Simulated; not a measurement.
Values are calculated unless marked as measured or tabulated.
Trend from Tl to U: ionisation energy by Delta-SCF between NIST ground configurations, and size. Level of theory: scalar-relativistic Kohn-Sham, PBE, spin-polarised, spherical densities, point nucleus; open shells are filled with parallel spins first (spin-orbit coupling, left out, can overturn this in heavy ions) (a radial shooting solver on a logarithmic mesh with Libxc functionals).

species     configuration  configuration of the ion  IE (eV)  NIST (eV)       kind  -e(HOMO) (eV)  outermost  <r> outermost (bohr)  r at 0.001 e/bohr^3 (bohr)
Tl               [Hg] 6p1                      [Hg]    5.317      6.108       exp.     2.614 (6p)         6p                  3.81                        4.59
Pb               [Hg] 6p2                  [Hg] 6p1    6.986      7.417       exp.     3.938 (6p)         6p                  3.33                        4.74
Bi               [Hg] 6p3                  [Hg] 6p2    8.531      7.286       exp.     5.179 (6p)         6p                  3.02                        4.74
Po               [Hg] 6p4                  [Hg] 6p3    8.217      8.418       exp.     4.919 (6p)         6p                  2.86                        4.72
At               [Hg] 6p5                  [Hg] 6p4    9.948      9.318       exp.     6.352 (6p)         6p                  2.65                        4.66
Rn                   [Rn]                  [Hg] 6p5   11.585     10.749       exp.     7.715 (6p)         6p                  2.48                        4.57
Fr               [Rn] 7s1                      [Rn]    4.153      4.073       exp.     2.356 (7s)         7s                  5.45                        4.91
Ra               [Rn] 7s2                  [Rn] 7s1    5.294      5.278       exp.     3.282 (7s)         7s                  4.74                        5.51
Ac           [Rn] 6d1 7s2                  [Rn] 7s2    5.233      5.380       exp.     2.441 (6d)         7s                  4.38                        5.54
Th           [Rn] 6d2 7s2              [Rn] 6d1 7s2    6.523      6.307       exp.     3.452 (6d)         7s                  4.15                        5.45
Pa       [Rn] 5f2 6d1 7s2              [Rn] 5f2 7s2    5.652        5.9  semi-emp.     2.683 (6d)         7s                  4.22                        5.41
U        [Rn] 5f3 6d1 7s2              [Rn] 5f3 7s2    5.719      6.194       exp.     2.681 (6d)         7s                  4.17                        5.36

Reference values: NIST Atomic Spectra Database (exp. = measured, semi-emp. = semi-empirical, theory = theoretical value adopted there). Open shells are spherical and high-spin; term and fine-structure splittings are not resolved. Spin-orbit splitting is averaged out at the scalar-relativistic level.

Cost: 24 timed runs behind this took 0.24 to 0.32 s of wall time each (median 0.26 s), on one thread (processor not recorded).
